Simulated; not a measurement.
## Redistribution: C4H8F2O + C3H4O3 → C4H9FO + C3H3FO3

Species: C4H8F2O `FCCCOCF`, singlet; C3H4O3 (ethylene carbonate) `O=C1OCCO1`, singlet; C4H9FO `COCCCF`, singlet; C3H3FO3 `O=C1OCC(F)O1`, singlet. The partners trade F for H; both sit on C, so the bond types are kept.

Shapes, held fixed at every level: PBE0-D4/def2-TZVP. Flexible molecules stand in one conformer, not always the lowest. Programs: an electronic-structure code. Electronic energies: no zero-point or thermal term.

```tsv
level	kind	ΔE (kJ/mol)	less CCSD(T)/CBS estimate
HF/def2-TZVPP	Hartree–Fock	+2.1	-2.3
r2SCAN-D4/def2-TZVPP	meta-GGA	+1.8	-2.6
B3LYP-D4/def2-TZVPP	global hybrid	+4.7	+0.3
PBE0-D4/def2-TZVPP	global hybrid	+2.6	-1.8
wB97X-V/def2-TZVPP	range-separated hybrid	+4.0	-0.4
MP2/def2-TZVPP	perturbation theory	+3.6	-0.8
CCSD/def2-TZVPP	coupled cluster or CI	+3.5	-0.9
CCSD(T)/CBS estimate	coupled cluster or CI	+4.4	0.0
```

The highest level, CCSD(T)/CBS estimate, gives ΔE = +4.4 kJ/mol; the levels span +1.8 to +4.7. The column of differences is taken from that level and isn't an error. No measured value is set beside it here. The CBS estimate extrapolates MP2 from def2-TZVPP and def2-QZVPP and adds CCSD(T) − MP2 in the triple-zeta set, cores frozen.

Timing: 23 of the runs behind this (inputs of 10 to 15 atoms) needed 1.9 s to 5.6 min of wall time each (median 4.9 s), on 2 to 8 threads of various AMD EPYC and Arm Neoverse processors, plus one NVIDIA H100 GPU for 5 of the runs. The hosts and some GPUs were shared, so the times are rough. The program was a development build.
